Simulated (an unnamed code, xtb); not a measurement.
# Two structures of CFGeO2

Structure a is a doublet given by its coordinates and structure b is a doublet given by its coordinates. Both are isolated molecules in the gas phase, relaxed with PBE0-D3(BJ)/pcseg-1.

a (Å):

```xyz
5

C     0.0167    0.2885   -0.2866
F     1.1762    0.6701   -0.7637
Ge   -2.1330   -0.4188    0.5979
O    -0.6000    1.0517    0.4900
O    -0.4391   -0.8276   -0.6218
```

Close contacts (Å): C1–F2 1.31, C1–Ge3 2.43, C1–O4 1.25, C1–O5 1.25, Ge3–O4 2.13, Ge3–O5 2.13.

b (Å):

```
atom    x (Å)    y (Å)    z (Å)
   C  -0.5581   0.7303  -2.0721
   F   1.6879  -0.1389  -0.0701
  Ge  -0.0454  -0.5108  -0.0338
   O  -0.2558  -0.4720  -2.1829
   O  -0.6195   1.3396  -0.9886
```

Close contacts (Å): C1–Ge3 2.44, C1–O4 1.24, C1–O5 1.24, F2–Ge3 1.77, Ge3–O4 2.16, Ge3–O5 2.16.

Energies in hartree; the thermal terms are from PBE0-D3(BJ)/pcseg-1 harmonic frequencies (ideal gas, rigid rotor, one conformer each, 298.15 K, 1 atm) and include the zero-point energy:

```
                               a            b
E, CCSD(T)/def2-SVP  −2362.813805  −2362.810109
    E, MP2/def2-SVP  −2362.783591  −2362.779129
  E, MP2/def2-TZVPP  −2363.609726  −2363.612004
  zero-point energy      0.016187      0.013195
       H(298 K) − E      0.021905      0.019694
       G(298 K) − E     −0.013239     −0.017524
```

Problem. Correct the CCSD(T) difference for the basis set by the MP2 change, then work out ΔE, ΔE₀, ΔH and ΔG for a → b in kcal/mol (1 Eh = 627.51 kcal/mol) and the equilibrium ratio [b]/[a].

Solution. 1. Differences b − a: CCSD(T) +0.003696, MP2 in the small set +0.004462, MP2 in the large set −0.002278 Eh.
2. ΔE = +0.003696 + (−0.002278 − (+0.004462)) = −0.003044 Eh = −1.91 kcal/mol.
3. ΔE₀ = ΔE + ΔZPE = −0.003044 + (−0.002992) Eh = −3.79 kcal/mol.
4. ΔH = ΔE + (−0.002211) Eh = −3.30 kcal/mol.
5. ΔG = ΔE + (−0.004285) Eh = −4.60 kcal/mol, so ΔS = (ΔH − ΔG)/T = +18.3 J/(mol K).
6. kT = 0.9442 mEh, so K = [b]/[a] = exp(−ΔG/kT) = exp(+7.76) ≈ 2.4 × 10^3.

The sums favour b, but ΔE leans on the basis-set step (CCSD(T) alone has the other sign or is under 1 kcal/mol), so the order isn't settled. An error of 1 kcal/mol in ΔG would change K by a factor of 5.4. The basis-set step is large, which makes the value less sure. HF/STO-3G, r2SCAN-D4/def2-SVP, PBE0-D3(BJ)/pcseg-1, HF/def2-SVP, MP2/def2-SVP, CCSD(T)/def2-SVP gave ΔE the other sign. Mirror images and further conformers aren't counted.

Other levels gave ΔE = −11.4 (GFN2-xTB); +21.2 (HF/STO-3G, GFN2-xTB geometries); +2.5 (r2SCAN-D4/def2-SVP, GFN2-xTB geometries); +2.9 (PBE0-D3(BJ)/pcseg-1); +6.5 (HF/def2-SVP); +2.8 (MP2/def2-SVP); +2.3 (CCSD(T)/def2-SVP) kcal/mol. Open shells are spin-unrestricted. The correlated steps freeze 13 core orbitals; the filled d shell of Ge is correlated, in a basis made for valence electrons. Programs: unnamed code, xtb 6.7.1.

Wall time of the runs with 5 atoms in the input: unnamed code (12 runs), 0.57 s to 1.9 min each. They ran on one thread of Intel Xeon Platinum 8488C (Sapphire Rapids). The hosts were shared, so the times are rough. The unnamed code was a development build.
